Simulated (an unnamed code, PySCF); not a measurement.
Gas-phase reaction R1 + 2 R2 → P1 + P2, each structure at its B3LYP-D3(BJ)/def2-TZVP stationary point, reached from a drawn start (curvature not checked).
P1: H4O4Ti (SMILES [OH][Ti]([OH])([OH])[OH]), charge 0, multiplicity 1.
R1, H2O2Ti (SMILES [OH][Ti][OH]) (charge 0, multiplicity 3):
| atom | x (Å) | y (Å) | z (Å) |
|---|---|---|---|
| Ti | 0.0413 | -0.0483 | -0.3079 |
| O | 1.7421 | -0.4364 | 0.2265 |
| H | 2.5690 | -0.6024 | 0.6742 |
| O | -1.7228 | 0.4137 | -0.3706 |
| H | -2.6295 | 0.6735 | -0.2220 |
P2, H2 (SMILES [H][H]) (charge 0, multiplicity 1):
```xyz
2

H      0.0000     0.0000     0.3720
H      0.0000     0.0000    -0.3720
```
R2, H2O (SMILES O) (charge 0, multiplicity 1):
```xyz
3

O      0.0000     0.0000     0.3896
H      0.0000     0.7650    -0.1949
H      0.0000    -0.7650    -0.1949
```

P less R. No zero-point or thermal terms; singlets are restricted closed shells; open shells are unrestricted; no spin–orbit coupling. One arrangement of each flexible species, with no search for the lowest. The spin states of the d-block species are the ones drawn and need not be the lowest.

Cores are frozen in the correlated methods.

Run with the unnamed code (Gaussian basis) for Hartree–Fock, density functionals and correlated methods; PySCF for the D3/D4 terms. Each number belongs to the level named beside it.

**Question.** Give the reaction energy at the level PBE-D4/def2-TZVPP.

**Answer.** -98.5 kcal/mol

**Question.** Predict the reaction energy from CCSD(T)/def2-TZVPP.

**Answer.** -80.6 kcal/mol

**Question.** What is the computed reaction energy (SCS-MP2/def2-QZVPP)?

**Answer.** -82.6 kcal/mol

The unnamed code is an electronic-structure program.
